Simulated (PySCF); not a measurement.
Gas-phase reaction: GeHCl3 + 3 HCl + GeF2 → 2 GeH2Cl2 + 2 ClF

Method: PySCF energies plus ideal-gas RRHO corrections (1 bar). † marks an energy on the PBE0/def2-TZVP geometry and frequencies; other levels use their own. MP2 and CCSD(T) freeze the core. 6-31G* has spherical d functions here. All species are closed-shell singlets. B3LYP is the form with VWN-RPA correlation. Ge: all electrons, no relativistic terms. MP2 isn't extrapolated to the basis-set limit; its ΔH°(298 K) is 659.4 kJ in def2-SVP and 648.1 kJ in def2-TZVPP. CCSD(T) isn't extrapolated to the basis-set limit; its ΔH°(298 K) is 637.6 kJ in def2-SVP and 621.9 kJ in def2-TZVPP. The harmonic model lacks anharmonicity and excited electronic states, which grow with temperature; levels with a mode under 35 cm⁻¹ are left out.

| level | ΔE electronic, kJ | ΔH°(298 K), kJ | ΔS°(298 K), J/K | ΔG°(1800 K), kJ |
|---|---|---|---|---|
| B3LYP/6-31G* | 590 | 593 | -123 | 813 |
| BLYP/def2-TZVP† | 611 | 615 | -124 | 837 |
| CCSD(T)/def2-TZVPP† | 619 | 622 | -124 | 845 |
| HF/6-31G* | 598 | 603 | -123 | 827 |
| HF/def2-TZVP† | 637 | 640 | -124 | 863 |
| MP2/def2-SVP† | 656 | 659 | -124 | 882 |
| PBE/def2-TZVP† | 588 | 591 | -124 | 814 |
| PBE0/def2-QZVP† | 603 | 606 | -124 | 829 |
| PBE0/def2-TZVP | 595 | 598 | -124 | 821 |
| LDA/def2-TZVP† | 570 | 574 | -124 | 796 |
| ωB97M-V/def2-TZVP† | 610 | 613 | -124 | 836 |
ΔH° is lowest at LDA/def2-TZVP† and highest at MP2/def2-SVP†. No reference value is set beside these.
